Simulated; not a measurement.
The lanthanum ion La18+, 39 electrons, occupied as [Kr] 4d2 5s1 (not the ground configuration). Calculated with a radial shooting solver on a logarithmic mesh with Libxc functionals: scalar-relativistic Kohn-Sham, AM05, spin-polarised, spherical densities, point nucleus; open shells are filled with parallel spins first (spin-orbit coupling, left out, can overturn this in heavy ions).

Normalised radial functions P(r) = r R(r), r in bohr:

```
   r/bohr * 3d down (the largest magnitude, 2.01, reaches the edge; | marks zero)
 0.001499 *
 0.001703 *
 0.001952 *
 0.002218 *
 0.002541 *
 0.002888 *
 0.003283 *
 0.003761 *
 0.004274 *
 0.004897 *
 0.005566 *
 0.006377 *
 0.007247 *
 0.008303 *
 0.009437 *
  0.01073 *
  0.01229 *
  0.01397 *
    0.016 |*
  0.01819 |*
  0.02083 |*
  0.02368 | *
  0.02713 | *
  0.03083 |  *
  0.03505 |   *
  0.04015 |     *
  0.04563 |       *
  0.05228 |         *
  0.05942 |            *
  0.06808 |                *
  0.07737 |                     *
  0.08864 |                          *
   0.1007 |                               *
   0.1145 |                                     *
   0.1312 |                                           *
   0.1491 |                                                *
   0.1708 |                                                    *
   0.1942 |                                                      *
   0.2224 |                                                      *
   0.2528 |                                                    *
   0.2896 |                                               *
   0.3292 |                                         *
   0.3741 |                                 *
   0.4286 |                         *
   0.4872 |                 *
   0.5582 |           *
   0.6344 |      *
   0.7268 |   *
    0.826 | *
   0.9464 |*
    1.076 *
    1.222 *
    1.401 *
    1.592 *
    1.824 *
    2.073 *
    2.375 *
    2.699 *
    3.092 *
    3.514 *
```

3d down: eigenvalue -1265.7 eV, 0 radial nodes, <r> = 0.257 bohr, 90 % of the charge inside 0.401 bohr.

Timing: the run behind this took 0.29 s of wall time on one thread (processor not recorded).
